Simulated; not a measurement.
Ideal-gas functions of `[F][GeH]([Cl])[I]` at 800 K and 1 bar, from a frequency run at PBE0-D4/def2-TZVP.

Molar mass 254.97 g/mol, point group C1 (symmetry number 1), electronic degeneracy 1, moments of inertia 146.561, 557.791, 657.705 u Å². Harmonic wavenumbers (cm⁻¹, unscaled): 109, 162, 200, 271, 444, 689, 696, 729, 2200.

Use S(trans) = R[1.5 ln M + 2.5 ln T − 1.1517]; rotational temperatures θ = 24.2544 K / I; S(rot) = R[ln(√π/σ · √(T³/θAθBθC)) + 1.5]; for each mode x = 1.438777 ν̃/T, S = R[x/(eˣ − 1) − ln(1 − e⁻ˣ)] and H = RT x/(eˣ − 1); 1 cm⁻¹ = 0.0119627 kJ/mol; R = 8.31446 J/(mol·K).

Question: By hand: the entropy, in J/(mol·K).

Answer: Translation 198.5. Rotation: θ = 0.1655, 0.0435, 0.0369 K, giving 134.8. Vibration, mode by mode: 21.88, 18.60, 16.86, 14.37, 10.40, 7.04, 6.97, 6.63, 0.80, in all 103.6. Electronic 0.0. Sum 436.9 J/(mol·K).

Question: By hand: H − E and G − E in kJ/mol, counted from the electronic energy.

Answer: Zero-point energy ½ × 5500 × 0.0119627 = 32.9; thermal vibration 37.2; translation, rotation and pV give 4 RT = 26.6. H − E = 96.7 kJ/mol, and G − E = 96.7 − 800 × 436.9/1000 = -252.8 kJ/mol.

Vibration gives 24 % of the entropy, 21.9 J/(mol·K) of it from the mode under 150 cm⁻¹: soft modes count most, and the harmonic formula is weakest for them. The sum counts one conformer and one mirror image; others add a mixing term.

Wall-clock times of runs on this molecule (5 atoms): PBE0-D4/def2-TZVP relaxation, 35 s; PBE0-D4/def2-TZVP vibrational analysis, 1.9 min. They ran on 4 threads of Arm Neoverse N1. The hosts were shared, and the program was a development build.
